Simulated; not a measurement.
Species: chloro(fluoro)silane, sum formula SiH₂ClF, net charge 0, singlet state. 
Geometry from a B3LYP-D3(BJ)/def2-TZVP optimisation:
```xyz
5

Si    -0.6602    -0.3653    -0.0183
F     -1.3303     1.0796    -0.1089
Cl     1.3732    -0.1459     0.0740
H     -1.0030    -1.1093    -1.2389
H     -1.1251    -1.0119     1.2173
```
Charge 0, spin multiplicity 1.

CCSD(T) with the program in growing basis sets, 20 correlated electrons. Correlated levels leave the core frozen unless marked. UHF or UKS for open shells. Spin-orbit coupling is left out. No relativistic terms. Costs are ratios of core time to the smallest set, on shared machines of one kind, and rough; they hold the program's checks for lower states.

```tsv
basis	functions	cost over smallest	E(corr) (Eh)	electronic atomisation energy (kcal/mol)
aug-cc-pV(D+d)Z	105	1×	-0.4996	369.6
aug-cc-pV(T+d)Z	202	4×	-0.6265	390.8
```

Formally CCSD grows as o²v⁴ and (T) as o³v⁴; with o = 10 and v going from 84 to 181 both grow 22-fold in the last step, while integrals and the mean field grow more slowly. That step adds 126.9 mEh of correlation energy and 21.2 kcal/mol to the atomisation energy.
